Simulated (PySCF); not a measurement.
Members of one family of related compounds. Computed with TDDFT CAM-B3LYP/def2-SVPD, vertical, gas phase, core orbitals frozen in the response in PySCF 2.14.0, density-fitted response routines. Geometries: PBE0-D3(BJ)/def2-SVP; one conformer of each isolated species. Triplets are in the Tamm–Dancoff approximation. 'Strongest' means the level of largest summed f among the lowest 10 singlets; it needn't be the same kind of state in each. Relativistic effects are left out although some hold elements past zinc.

Question: Rank by computed lowest singlet excitation energy, highest first.
A. `C[NH][GeH]([GeH3])[GeH3]`
B. `[GeH3][GeH]([C](O)=O)[GeH3]`
C. `[H]/N=[CH]\[GeH]([GeH3])[GeH3]`
D. `C[O][GeH]([GeH3])[GeH3]`

Answer: D (5.84 eV), A (5.30 eV), B (5.12 eV), C (4.39 eV).

```
                        SMILES  S1 (eV)  f (strongest)  HOMO (eV)  α (au)  f (S1)    S1 mainly
       C[O][GeH]([GeH3])[GeH3]     5.84           0.36      -8.59   119.1   0.020  H→L+1 (51%)
      C[NH][GeH]([GeH3])[GeH3]     5.30           0.27      -7.76   124.8   0.014  H→L+1 (83%)
   O=[C](O)[GeH]([GeH3])[GeH3]     5.12           0.50      -9.04   121.8   0.010    H→L (72%)
[H]/N=[CH]\[GeH]([GeH3])[GeH3]     4.39           0.18      -8.51   122.0   0.002    H→L (77%)
```

H and L stand for HOMO and LUMO.

Mean S1 by what the SMILES shows (count): single bonds only 5.57 eV (2); a double or triple bond but no aromatic ring 4.75 eV (2).

- `C[O][GeH]([GeH3])[GeH3]`: Löwdin shares by element: HOMO germanium 50%, oxygen 27% (atoms not listed hold the other 23%); LUMO germanium 62%, hydrogen 10% or more (atoms not listed hold the other 28%).
- `C[NH][GeH]([GeH3])[GeH3]`: Löwdin shares by element: HOMO nitrogen 45%, germanium 26% or more, carbon 8% (atoms not listed hold the other 21%); LUMO germanium 60%, hydrogen 10% or more (atoms not listed hold the other 30%).
- `O=[C](O)[GeH]([GeH3])[GeH3]`: Löwdin shares by element: HOMO oxygen 41% or more, germanium 28% or more, carbon 13% (atoms not listed hold the other 19%); LUMO germanium 27% or more, carbon 23%, oxygen 18% or more (atoms not listed hold the other 32%).
- `[H]/N=[CH]\[GeH]([GeH3])[GeH3]`: Löwdin shares by element: HOMO nitrogen 44%, carbon 20%, germanium 14% or more, hydrogen 6% or more (atoms not listed hold the other 17%); LUMO germanium 30% or more, nitrogen 26%, carbon 23% (atoms not listed hold the other 22%).

Without π bonds the low states are Rydberg-like; a valence basis with one diffuse set may place them up to an eV too high.

Timing: 4 timed runs behind this (TDDFT CAM-B3LYP/def2-SVPD; inputs of 14 to 16 atoms) took 2.2 to 9.2 min of wall time each, on one thread of various AMD EPYC, Arm Neoverse and Intel Xeon processors. The hosts were shared with other jobs.
